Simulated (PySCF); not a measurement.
Method: TPSSh-D3(BJ)/def2-TZVP // PBE-D3(BJ)/def2-SVP in PySCF. Isolated molecules, 0 K electronic values unless said otherwise. One relaxed conformer stands for a flexible species; it need not be the lowest. 

Reference species: [Mn(formamidinato)2] (excited doublet) (neutral, multiplicity 2).

- coordination number = 6
- mean distance from the central atom to its bonded neighbours = 1.994 Å
- charge on the central atom (Mulliken) = 0.54 e

Changed species: [Co(formamidinato)2] (doublet; the order of the spin states depends on the level) (M = Co, multiplicity 2; the reference has M = Mn, multiplicity 2).

Task: Predict the effect on the coordination number, mean distance from the central atom to its bonded neighbours and charge on the central atom (Mulliken).

Result: the coordination number is nearly the same; the mean distance from the central atom to its bonded neighbours goes up by 0.060 Å, to 2.054 Å; the charge on the central atom (Mulliken) falls by 0.21 e, to 0.33 e.
